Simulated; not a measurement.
Reactions of C6H12 (`CCC=C(C)C`).

Isolated molecules relaxed with PBE0-D4/def2-TZVP; ΔE leaves out vibrations. CCSD(T)/CBS is the MP2 limit (def2-TZVPP, def2-QZVPP) plus CCSD(T) − MP2 in def2-TZVPP, frozen cores. This one scheme is used for every species. For Ge outer-core shells are correlated without core-valence functions, which leaves a few kJ/mol of doubt a bond. Scalar relativity is left out up to krypton. Each species was taken in one conformer, which may not be the lowest.

Problem. Order these by ΔE at CCSD(T)/CBS, lowest first. (Estimate.)
A. `CCC=C(C)C` → `C/C=C\CCC`
B. `CCC=C(C)C` + `C=CC(=O)O` → `C=CC(=O)OCC` + `C=C(C)C`
C. `CCC=C(C)C` + `CBO` → `CBOCC` + `C=C(C)C`
D. `CCC=C(C)C` + `[OH][Ge][Cl]` → `C[O][Ge][Cl]` + `CC=C(C)C`

Solution. A (+2.6 kcal/mol), B (+7.5 kcal/mol), C (+9.7 kcal/mol), D (+12.9 kcal/mol).

Largest T1 diagnostic: 0.015, for `C=CC(=O)O`.

Wall-clock times of runs on species here: PBE0-D4/def2-TZVP vibrational analysis (7 runs), 27 s to 5 min each. They ran on 2 to 4 threads of AMD EPYC 9R45 or Arm Neoverse V1 (where recorded). Some shared hosts; development build.
